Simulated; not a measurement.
Np III, configuration [Rn] 5f5 (the NIST ground configuration).

Calculated with a radial shooting solver on a logarithmic mesh with Libxc functionals: Dirac Kohn-Sham, PBE, spin-unpolarised, spherical densities, point nucleus; open shells fill j = l - 1/2 first.

Energy parts (eV):
total: -785834.45
kinetic: 970439.48
electron-nucleus: -2034684.67
Hartree: 291699.57
exchange-correlation: -13288.82

Orbitals (lengths in bohr, moments of r in powers of bohr; <r^-3> diverges for s and p1/2; r(90%) holds 90 % of the orbital's charge):
| orbital | occ. | eigenvalue (eV) | r(90%) | <r^-3> | <r> | small-component weight |
|---|---|---|---|---|---|---|
| 1s1/2 | 2 | -118947.6 | 0.0249 | - | 0.01342 | 1.31e-01 |
| 2s1/2 | 2 | -22312.08 | 0.0880 | - | 0.05554 | 3.09e-02 |
| 2p1/2 | 2 | -21515.65 | 0.0762 | - | 0.04493 | 3.10e-02 |
| 2p3/2 | 4 | -17473.42 | 0.0899 | 36750 | 0.05531 | 2.61e-02 |
| 3s1/2 | 2 | -5658.485 | 0.214 | - | 0.1447 | 1.06e-02 |
| 3p1/2 | 2 | -5297.914 | 0.206 | - | 0.1359 | 1.06e-02 |
| 3p3/2 | 4 | -4363.793 | 0.232 | 9158 | 0.1546 | 9.13e-03 |
| 3d3/2 | 4 | -3798.109 | 0.207 | 1631 | 0.1332 | 9.02e-03 |
| 3d5/2 | 6 | -3609.861 | 0.214 | 1248 | 0.1387 | 8.66e-03 |
| 4s1/2 | 2 | -1457.933 | 0.450 | - | 0.3143 | 3.87e-03 |
| 4p1/2 | 2 | -1295.214 | 0.453 | - | 0.3126 | 3.77e-03 |
| 4p3/2 | 4 | -1050.363 | 0.505 | 2430 | 0.3493 | 3.21e-03 |
| 4d3/2 | 4 | -792.8271 | 0.512 | 406.9 | 0.3456 | 3.00e-03 |
| 4d5/2 | 6 | -747.9795 | 0.527 | 302.7 | 0.3566 | 2.86e-03 |
| 4f5/2 | 6 | -409.3657 | 0.534 | 75.18 | 0.3449 | 2.52e-03 |
| 4f7/2 | 8 | -397.5708 | 0.542 | 70.26 | 0.3503 | 2.47e-03 |
| 5s1/2 | 2 | -332.4593 | 0.923 | - | 0.6537 | 1.25e-03 |
| 5p1/2 | 2 | -268.9183 | 0.967 | - | 0.6795 | 1.16e-03 |
| 5p3/2 | 4 | -210.3425 | 1.08 | 578.5 | 0.7591 | 9.64e-04 |
| 5d3/2 | 4 | -117.7608 | 1.24 | 80.13 | 0.8493 | 7.66e-04 |
| 5d5/2 | 6 | -109.0945 | 1.28 | 58.68 | 0.8778 | 7.24e-04 |
| 5f5/2 | 5 | -14.3900 | 2.39 | 6.039 | 1.448 | 3.05e-04 |
| 5f7/2 | 0 | -13.5026 | 2.49 | 5.423 | 1.500 | 2.89e-04 |
| 6s1/2 | 2 | -59.7465 | 2.07 | - | 1.454 | 2.98e-04 |
| 6p1/2 | 2 | -41.6645 | 2.35 | - | 1.631 | 2.35e-04 |
| 6p3/2 | 4 | -32.4851 | 2.71 | 86.29 | 1.874 | 1.77e-04 |

The highest occupied level is 5f5/2 at -14.390 eV. Summed over all electrons, <r^2> = 57.62 bohr^2, which gives a Langevin (diamagnetic) susceptibility term of -45.6 x 10^-6 cm^3/mol. For comparison, the ionisation energy in NIST's Atomic Spectra Database is 19.7 eV (semi-empirical). In exact Kohn-Sham theory the highest level is minus the ionisation energy, but local and semilocal functionals leave it too shallow, through self-interaction and a potential that decays too fast; potentials with the right tail come closer. The density falls to 0.001 e/bohr^3 at r = 3.81 bohr.

Beside tabulated values, note that spin-unpolarised runs miss the spin-polarisation part of the exchange energy of open shells.

The run behind this took 0.24 s on one thread (processor not recorded).
